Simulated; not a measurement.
Pd2+, 44 electrons, occupied as [Ar] 3d10 4s1.5 4p6 4d8 5d0.5 (fractional occupations, a model configuration). Method: scalar-relativistic Kohn-Sham, PBE, spin-polarised, spherical densities, finite nucleus; open shells are filled with parallel spins first (spin-orbit coupling, left out, can overturn this in heavy ions); Fermi nuclear charge, rms radius 4.5318 fm; computed with a radial shooting solver on a logarithmic mesh with Libxc functionals.

Normalised radial functions P(r) = r R(r), r in bohr:

| r | 4p down |
|---|---|
| 0.002689 | 0.0041 |
| 0.00313 | 0.0054 |
| 0.003644 | 0.0071 |
| 0.004242 | 0.0093 |
| 0.004938 | 0.0121 |
| 0.005749 | 0.0158 |
| 0.006693 | 0.0207 |
| 0.007791 | 0.0269 |
| 0.008998 | 0.0344 |
| 0.01048 | 0.0445 |
| 0.01219 | 0.0572 |
| 0.0142 | 0.0731 |
| 0.01653 | 0.0928 |
| 0.01924 | 0.1168 |
| 0.0224 | 0.1455 |
| 0.02608 | 0.1790 |
| 0.03036 | 0.2170 |
| 0.03506 | 0.2561 |
| 0.04081 | 0.2989 |
| 0.04751 | 0.3399 |
| 0.05531 | 0.3742 |
| 0.06439 | 0.3952 |
| 0.07497 | 0.3952 |
| 0.08727 | 0.3655 |
| 0.1016 | 0.2986 |
| 0.1183 | 0.1903 |
| 0.1366 | 0.0509 |
| 0.159 | -0.1254 |
| 0.1851 | -0.3115 |
| 0.2155 | -0.4775 |
| 0.2509 | -0.5872 |
| 0.2921 | -0.6054 |
| 0.34 | -0.5081 |
| 0.3958 | -0.2920 |
| 0.4608 | 0.0198 |
| 0.5322 | 0.3597 |
| 0.6196 | 0.7041 |
| 0.7213 | 0.9710 |
| 0.8397 | 1.1128 |
| 0.9775 | 1.1128 |
| 1.138 | 0.9905 |
| 1.325 | 0.7917 |
| 1.542 | 0.5696 |
| 1.795 | 0.3678 |
| 2.074 | 0.2186 |
| 2.414 | 0.1116 |
| 2.81 | 0.0494 |
| 3.272 | 0.0186 |
| 3.809 | 0.0058 |
| 4.434 | 0.0015 |
| 5.162 | 0.0003 |
| 6.009 | 0.0000 |
| 6.996 | 0.0000 |
| 8.079 | 0.0000 |
| 9.405 | 0.0000 |
| 10.95 | 0.0000 |
| 12.75 | 0.0000 |
| 14.84 | 0.0000 |

4p down: eigenvalue -80.022 eV, 2 radial nodes at r = 0.143, 0.457 bohr, <r> = 1.03 bohr, 90 % of the charge inside 1.51 bohr.

Timing: the calculation behind this took 0.21 s (wall time) on one thread (processor not recorded).
